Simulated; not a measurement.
Polarisabilities and homonuclear dispersion coefficients (atomic units). Method: scalar-relativistic Kohn-Sham, exchange-only LDA, spin-unpolarised, spherical densities, finite nucleus; Fermi nuclear charge, rms radius of each element as measured or else 0.836 A^(1/3) + 0.57 fm; computed with a radial shooting solver on a logarithmic mesh with Libxc functionals. Response by self-consistent Sternheimer equations with the Hartree and adiabatic exchange-only LDA kernel, the relativistic mass of each level held fixed and spin-orbit coupling left out. For heavy and open-shell atoms this level of theory can miss by tens of per cent. "Uncoupled" leaves out the induced potential. Quadrupole and octupole values are given only where no p, d or f shell is open.

| species | configuration | alpha1 (bohr^3) | alpha1, uncoupled | alpha2 (bohr^5) | alpha3 (bohr^7) | C6 | C8 | recommended alpha1 |
|---|---|---|---|---|---|---|---|---|
| U2+ | [Rn] 5f4 | 34.47 | 1130 | - | - | - | - | - |
| Sg | [Rn] 5f14 6d4 7s2 | 72.16 | 157.3 | - | - | 924.5 | - | 40 +/- 4 |
| B+ | [He] 2s2 | 10.94 | 20.94 | 32.35 | 212.2 | 30.06 | 596.6 | - |
| Se | [Ar] 3d10 4s2 4p4 | 30.81 | 46.14 | - | - | 263.3 | - | 28.9 +/- 1 |
| Mg+ | [Ne] 3s1 | 30.45 | 39.76 | 194.1 | 2366 | 126.1 | 5045 | - |
| Rb | [Kr] 5s1 | 329.8 | 453.0 | 11130 | 549000 | 4857 | 911100 | 319.8 +/- 0.3 |

Recommended values: Schwerdtfeger and Nagle, table of static dipole polarisabilities (2023 update), measured or computed.

Beside tabulated values, note that spin-unpolarised runs miss the spin-polarisation part of the exchange energy of open shells.

Time and hardware: 6 timed runs behind this needed 0.17 to 2.6 s of wall time each (median 1.1 s), on one thread (processor not recorded).
